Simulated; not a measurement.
A set of 12 reactions (bond dissociation), with CCSD(T)/CBS values in kJ/mol:

```tsv
reaction	ΔE
`CN([SiH2]F)[SiH](O)O` → `C[N][SiH2]F`• + `O[SiH]O`•	504.7
`N[SiH2][CH2][GeH3]` → `[CH2][GeH3]`• + `N[SiH2]`•	395.0
`FB(F)Br` → `F[B]F`• + Br•	460.4
`CBCF` → `[CH2]BC`• + F•	440.1
`BOC(C)=O` → `C[C]=O`• + `B[O]`•	383.2
`[SiH3][SiH2]BS` → `[BH]S`• + `[SiH2][SiH3]`•	374.6
`CC(C)BO` → `[BH]O`• + `C[CH]C`•	425.3
`C[N](C)[GaH2]` → `[GaH2]`• + `C[N]C`•	383.1
`[OH][GeH2][OH]` → `[OH][GeH2]`• + `[OH]`•	468.6
`C[N](C)[GaH2]` → `C[N](C)[GaH]`• + H•	372.4
`C=[CH][SnH2][Cl]` → H• + `C=[CH][SnH][Cl]`•	331.5
`CCB(O)Br` → `CC[B]Br`• + `[OH]`•	638.5
```

Computed with an electronic-structure code on PBE0-D4/def2-TZVP structures; ΔE is electronic, products minus reactants. CBS: MP2 limit from def2 TZ/QZ plus the TZ coupled-cluster correction, frozen cores. This one scheme is used for every species, atoms too. Functionals use def2-TZVPP. B3LYP here is the variant with VWN-RPA as its local correlation; programs differ in this. No spin–orbit coupling; open shells (•) take unrestricted orbitals. Spin–orbit coupling would lower the free atoms: a little for F; clearly for Br. def2 core potentials past Kr. Bonds to Br, Ga, Ge, Sn are less sure, by a few kJ/mol each and by 10 to 20 or more in all where they break to atoms, as the def2 sets lack core-valence functions. Scalar relativity is left out up to krypton. One conformer a species, not always the lowest.

**Question.** Give the mean, mean absolute and largest difference (level minus CCSD(T)/CBS, kJ/mol) for: r2SCAN-D4, PBE0-D4, B3LYP-D4, ωB97M-V, B2PLYP, r2SCAN, PBE0, HF/def2-TZVPP, MP2/def2-TZVPP, SCS-MP2/def2-TZVPP, CCSD/def2-TZVPP, MP2/def2-QZVPP, SCS-MP2/def2-QZVPP, CCSD/CBS(def2). (An estimate is asked.)

**Answer.** The calculation gave: 
```json
{"level": "r2SCAN-D4", "mean": "-32.1", "mean absolute": "32.1", "largest": "-46.0"}
{"level": "PBE0-D4", "mean": "-22.4", "mean absolute": "22.4", "largest": "-37.3"}
{"level": "B3LYP-D4", "mean": "-26.7", "mean absolute": "26.7", "largest": "-41.9"}
{"level": "ωB97M-V", "mean": "-6.6", "mean absolute": "8.0", "largest": "-27.3"}
{"level": "B2PLYP", "mean": "-21.7", "mean absolute": "21.7", "largest": "-32.2"}
{"level": "r2SCAN", "mean": "-33.9", "mean absolute": "33.9", "largest": "-50.4"}
{"level": "PBE0", "mean": "-28.2", "mean absolute": "28.2", "largest": "-46.4"}
{"level": "HF/def2-TZVPP", "mean": "-130.4", "mean absolute": "130.4", "largest": "-188.9"}
{"level": "MP2/def2-TZVPP", "mean": "9.0", "mean absolute": "14.9", "largest": "40.7"}
{"level": "SCS-MP2/def2-TZVPP", "mean": "2.3", "mean absolute": "6.7", "largest": "29.0"}
{"level": "CCSD/def2-TZVPP", "mean": "-19.8", "mean absolute": "19.8", "largest": "-30.0"}
{"level": "MP2/def2-QZVPP", "mean": "15.4", "mean absolute": "18.9", "largest": "46.4"}
{"level": "SCS-MP2/def2-QZVPP", "mean": "9.3", "mean absolute": "10.4", "largest": "35.2"}
{"level": "CCSD/CBS(def2)", "mean": "-8.5", "mean absolute": "8.5", "largest": "-13.3"}
```

The largest T1 diagnostic in the set is 0.040, for `B[O]`• (customary mark 0.045).

CCSD(T)/CBS is a level of theory with its own doubt, and the functionals carry their triple-zeta basis error, so these figures describe this set and don't rank the functionals.

Wall times of runs on species here (2 to 15 atoms): PBE0-D4/def2-TZVPP single point (30 runs), 0.41 to 15 s each on 2 to 4 threads, plus one NVIDIA H100 GPU for one of the runs; r2SCAN-D4/def2-TZVPP single point (30 runs), 0.91 to 19 s each on 2 to 4 threads, plus one NVIDIA H100 GPU for one of the runs; wB97M-V/def2-TZVPP single point (30 runs), 1.1 to 35 s each on 2 to 4 threads, plus one NVIDIA H100 GPU for one of the runs; MP2/def2-QZVPP single point (23 runs), 4.6 to 40 s each on 2 to 4 threads, plus one NVIDIA H100 GPU for 2 of the runs; CCSD(T)/def2-QZVPP single point (6 runs), 2.7 to 72 s each on 2 threads, plus one NVIDIA H100 GPU for one of the runs; PBE0-D4/def2-TZVP vibrational analysis (25 runs), 2.7 s to 3.2 min each on 2 to 4 threads. They ran on various AMD EPYC, Arm Neoverse and Intel Xeon processors (where recorded). Some hosts and some GPUs were shared with other jobs. The program was a development build.
